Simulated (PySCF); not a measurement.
Si(F)(NH2)3 (FH6N3Si), SMILES N[Si](N)(N)F. Atoms are numbered in the order given.

```xyz
11

N     -0.7498    -0.3092     1.5147
Si    -0.0017     0.0037     0.0000
N      0.3736     1.6652     0.0000
N     -0.7498    -0.3092    -1.5147
F      1.2379    -1.0581     0.0000
H     -0.7394    -1.2481     1.8944
H     -1.5778     0.1987     1.7997
H      0.6999     2.1211    -0.8427
H      0.6999     2.1211     0.8427
H     -1.5778     0.1987    -1.7997
H     -0.7394    -1.2481    -1.8944
```

Geometry: PBE0-D3(BJ)/def2-SVP. Other conformers were not sampled.

Calculation: HF/def2-TZVP run with PySCF.

ESP charges are fitted to the potential on shells at 1.4 to 2.0 van der Waals radii. Atomic charges (e):

```csv
atom,Löwdin,meta-Löwdin,IAO,ESP fit,Mulliken
N1,-0.26,-0.80,-0.92,-1.13,-0.74
Si2,-0.09,1.55,1.75,1.27,1.15
N3,-0.25,-0.79,-0.92,-1.03,-0.75
N4,-0.26,-0.80,-0.92,-1.13,-0.74
F5,-0.07,-0.58,-0.61,-0.37,-0.44
H6,0.16,0.24,0.27,0.40,0.25
H7,0.15,0.23,0.27,0.41,0.25
H8,0.16,0.24,0.27,0.39,0.26
H9,0.16,0.24,0.27,0.39,0.26
H10,0.15,0.23,0.27,0.41,0.25
H11,0.16,0.24,0.27,0.40,0.25
```

**Question.** Give the Mayer and Wiberg (Löwdin basis) orders of the bonds. (An estimate is asked for; the answer gives what the named calculation found.)

**Answer.** 
```
bond    Mayer  Wiberg
------  -----  ------
N1–Si2   1.09    1.46
Si2–N3   1.12    1.50
Si2–N4   1.09    1.46
Si2–F5   0.92    1.54
N1–H6    0.92    0.96
N1–H7    0.92    0.96
N3–H8    0.92    0.96
N3–H9    0.92    0.96
N4–H10   0.92    0.96
N4–H11   0.92    0.96
```
